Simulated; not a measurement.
Basis-set extrapolation for `C[C@H]1CC[C@H](O)CC1` (PBE0-D4/def2-TZVP geometry, frozen core). Multiplicity 1, RHF reference.

|  | def2-TZVPP | def2-QZVPP |
| --- | --- | --- |
| HF | -348.233093 | -348.249078 |
| MP2 correlation | -1.450543 | -1.545040 |
| CCSD(T) correlation | -1.579937 | not run |

Energies in hartree. Use E(X) = E(∞) + A·exp(−7.88·√X) for Hartree–Fock and E(X) = E(∞) + B·X^(−2.97) for correlation, with X = 3 and 4, and add CCSD(T) minus MP2 of the smaller set to the MP2 limit.

Question: What is the CCSD(T) energy at the basis-set limit?

Answer: HF limit: -348.249078 + (-0.015985) × 0.13774 = -348.25128. MP2 limit: -1.545040 + (-0.094497) × 0.74074 = -1.61504. Higher-order term: -1.579937 − (-1.450543) = -0.12939. Total: -349.99571 hartree, 4.97 eV below CCSD(T)/def2-TZVPP.

Wall time of a run on this molecule: CCSD(T)/def2-TZVPP single point, 25 s. It ran on one NVIDIA H100 GPU, with 2 threads of AMD EPYC 7R13. Shared host and GPU; development build.
